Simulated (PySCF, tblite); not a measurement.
Isomers of C5H7NOSi, one GFN2-xTB conformer each. Single-point energies are computed at PBE0/pcSseg-1 (PySCF, gas phase, no added dispersion term), electronic only.

Problem. Rank them by PBE0/pcSseg-1 energy, lowest first (kJ/mol).
A. `[CH3:1][O:2][SiH2:3][C:4]1=[CH:5][C@@H:6]1[C:7]#[N:8]` with C1–O2–Si3–C4 -63°, O2–Si3–C4–C5 8°
B. `[CH:1]#[C:2][C:3](=[CH2:4])[NH:5][C:6](=[O:7])[SiH3:8]` with C2–C3–N5–C6 180°, C3–N5–C6–O7 0°
C. `[OH:1][SiH2:2][c:3]1[cH:4][cH:5][cH:6][cH:7][n:8]1` with H–O1–Si2–C3 0°, O1–Si2–C3–C4 180°

Solution. C (0.0), A (309.4), B (341.4).

As drawn, the lowest has an aromatic ring, an O–H bond and an Si–O bond, which the highest lacks; the highest has a C=O bond, a C≡C bond and an N–H bond, which the lowest lacks. GFN2-xTB itself gives, in the same order: 0.0, 303.5, 339.0. Both levels put the same isomer lowest; measured from each level's own lowest isomer, the values differ by up to 5.9 kJ/mol (CO[SiH2]C1=C[C@@H]1C#N: 303.5 against 309.4).

Problem. Which frontier levels, dipoles and rotational constants go with these structures?

Solution. 
| SMILES | HOMO (eV, PBE0/pcSseg-1) | LUMO (eV) | dipole (D) | A, B, C (MHz) |
| --- | --- | --- | --- | --- |
| O[SiH2]c1ccccn1 | -7.55 | -1.11 | 3.62 | 4415, 1149, 921.5 |
| CO[SiH2]C1=C[C@@H]1C#N | -8.10 | -1.17 | 5.58 | 4301, 790.5, 730.2 |
| C#CC(=C)NC(=O)[SiH3] | -6.89 | -1.23 | 3.15 | 3449, 917.7, 731.0 |

Problem. What happens when harmonic zero-point energies from GFN2-xTB frequencies are added?

Solution. 
```csv
SMILES,ZPE (kJ/mol),electronic (kJ/mol),with ZPE (kJ/mol)
O[SiH2]c1ccccn1,277.1,0.0,0.0
CO[SiH2]C1=C[C@@H]1C#N,269.2,309.4,301.4
C#CC(=C)NC(=O)[SiH3],260.5,341.4,324.8
```

The zero-point energies span 16.6 kJ/mol. The order is unchanged.

Wall times with 15 atoms in the input: PBE0/pcSseg-1 NMR shielding in PySCF (3 runs), 46 to 56 s each. They ran on one thread of Arm Neoverse N1. The times give a sense of scale. The hosts were shared, so the times are rough.
